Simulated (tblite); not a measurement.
Species: C2H14N2O2Si3.
Numbering: `[CH3:1][CH2:2][Si:3]([NH2:4])([NH2:5])[O:6][SiH2:7][O:8][SiH3:9]` (hydrogens: H10, H11, H12 on C1; H13, H14 on C2; H15, H16 on N4; H17, H18 on N5; H19, H20 on Si7; H21, H22, H23 on Si9)

Computed with GFN2-xTB (tblite), gas phase: L-BFGS steps from a force-field or distance-geometry start until the largest atomic force falls under 0.01 eV/Å.

Step 45: E = -839.0947 eV
```
atom  x, y, z in Å  |  force x, y, z in eV/Å
C1     -2.4159   -1.4206    0.8554    0.011  -0.016   0.001
C2     -2.5846    0.0300    0.4153   -0.020  -0.022   0.002
Si3    -0.9879    0.8168   -0.2656   -0.003  -0.005   0.028
N4     -0.7799    0.3002   -1.8961    0.002  -0.009  -0.034
N5     -0.9321    2.5372   -0.3920    0.008   0.014   0.026
O6      0.2110    0.4257    0.7816    0.042   0.003   0.014
Si7     1.3800   -0.5302    1.3290   -0.007  -0.060   0.015
O8      2.7275   -0.3238    0.4607   -0.025   0.010   0.038
Si9     4.0817   -0.2962   -0.4123    0.001  -0.026   0.019
H10    -3.3569   -1.8325    1.2183   -0.004   0.000  -0.018
H11    -1.6801   -1.4938    1.6527    0.016   0.025   0.006
H12    -2.0692   -2.0290    0.0241   -0.027  -0.046  -0.007
H13    -2.9547    0.6074    1.2645    0.011   0.010  -0.022
H14    -3.3580    0.0777   -0.3518   -0.018   0.013   0.013
H15    -0.0245    0.7274   -2.4065    0.025   0.001  -0.034
H16    -0.8176   -0.6825   -2.1074   -0.008  -0.034   0.015
H17    -1.6151    2.9653   -0.9935    0.008   0.007  -0.009
H18    -0.8427    3.0721    0.4550    0.028  -0.004   0.042
H19     1.6539   -0.0917    2.6938   -0.021   0.004  -0.073
H20     1.0182   -1.9416    1.1626    0.001   0.096   0.022
H21     4.4852    1.1014   -0.5400   -0.008   0.025  -0.010
H22     3.7787   -0.9074   -1.7064   -0.003   0.007  -0.039
H23     5.0783   -1.0852    0.3148   -0.007   0.007   0.004
```

Step 46: E = -839.0956 eV
```
atom  x, y, z in Å  |  force x, y, z in eV/Å
C1     -2.4131   -1.4214    0.8552    0.012  -0.019  -0.014
C2     -2.5832    0.0293    0.4147   -0.010  -0.033   0.003
Si3    -0.9877    0.8167   -0.2683    0.008   0.005   0.012
N4     -0.7838    0.3015   -1.9001    0.001  -0.011  -0.028
N5     -0.9279    2.5371   -0.3915   -0.001   0.031   0.025
O6      0.2116    0.4235    0.7770    0.057  -0.014   0.018
Si7     1.3772   -0.5328    1.3323    0.002  -0.009   0.018
O8      2.7296   -0.3316    0.4701    0.003   0.001   0.013
Si9     4.0791   -0.2964   -0.4120   -0.024   0.002   0.038
H10    -3.3559   -1.8353    1.2139    0.034   0.013  -0.009
H11    -1.6765   -1.4913    1.6531   -0.019   0.010  -0.008
H12    -2.0641   -2.0289    0.0234   -0.028  -0.039   0.010
H13    -2.9480    0.6062    1.2666   -0.010   0.012  -0.036
H14    -3.3576    0.0760   -0.3517   -0.021   0.023   0.031
H15    -0.0305    0.7262   -2.4164    0.015  -0.004  -0.017
H16    -0.8263   -0.6814   -2.1092   -0.005  -0.032   0.006
H17    -1.6090    2.9703   -0.9921    0.013  -0.004  -0.007
H18    -0.8340    3.0725    0.4550    0.030  -0.018   0.038
H19     1.6464   -0.0871    2.6955   -0.019   0.005  -0.065
H20     1.0173   -1.9433    1.1743   -0.013   0.060   0.010
H21     4.4730    1.1058   -0.5347   -0.010  -0.002  -0.015
H22     3.7751   -0.9065   -1.7069   -0.006   0.014  -0.029
H23     5.0837   -1.0821    0.3078   -0.010   0.007   0.006
```

**Question.** Estimate the geometry and energy of step 47. (The exact step hangs on the optimiser's Hessian estimate; all steps are aligned on step 46, rigid shifts and turns removed.)

**Answer.** E = -839.0963 eV, largest force 0.050 eV/Å
```
atom  x, y, z in Å  |  force x, y, z in eV/Å
C1     -2.4131   -1.4227    0.8554    0.012  -0.012  -0.020
C2     -2.5828    0.0278    0.4141    0.007  -0.022  -0.005
Si3    -0.9877    0.8168   -0.2689    0.018   0.013  -0.005
N4     -0.7834    0.3017   -1.9013   -0.007  -0.014  -0.012
N5     -0.9274    2.5376   -0.3897    0.000   0.021   0.024
O6      0.2129    0.4238    0.7753    0.033  -0.002   0.004
Si7     1.3767   -0.5331    1.3314    0.013   0.029   0.019
O8      2.7306   -0.3322    0.4726   -0.002  -0.004   0.010
Si9     4.0778   -0.2972   -0.4117   -0.018   0.026   0.003
H10    -3.3568   -1.8356    1.2129    0.041   0.013   0.003
H11    -1.6759   -1.4903    1.6530   -0.029  -0.003  -0.012
H12    -2.0655   -2.0309    0.0236   -0.019  -0.039   0.011
H13    -2.9444    0.6056    1.2664   -0.025   0.012  -0.033
H14    -3.3573    0.0748   -0.3519   -0.025   0.026   0.034
H15    -0.0304    0.7244   -2.4196    0.011  -0.007  -0.009
H16    -0.8275   -0.6821   -2.1066   -0.001  -0.025  -0.003
H17    -1.6065    2.9732   -0.9909    0.012  -0.006  -0.003
H18    -0.8315    3.0722    0.4571    0.027  -0.020   0.035
H19     1.6436   -0.0848    2.6921   -0.010   0.014  -0.027
H20     1.0178   -1.9404    1.1762   -0.030  -0.002   0.000
H21     4.4686    1.1069   -0.5319   -0.010  -0.015  -0.019
H22     3.7743   -0.9073   -1.7078   -0.005   0.022  -0.013
H23     5.0833   -1.0812    0.3059    0.005  -0.006   0.017
```

The energy changes by -0.0007 eV. The first-order estimate −F·Δx gives -0.0010 eV and the mean of the old and new forces, exact on a quadratic surface, -0.0007 eV. The step makes an angle of 64° with the force vector and moves no atom by more than 0.005 Å.

The cost below is that of the whole relaxation. Time: 4.6 s wall. Hardware: one thread of an Arm Neoverse N1, shared host with 64 logical CPUs at a one-minute load of 61.
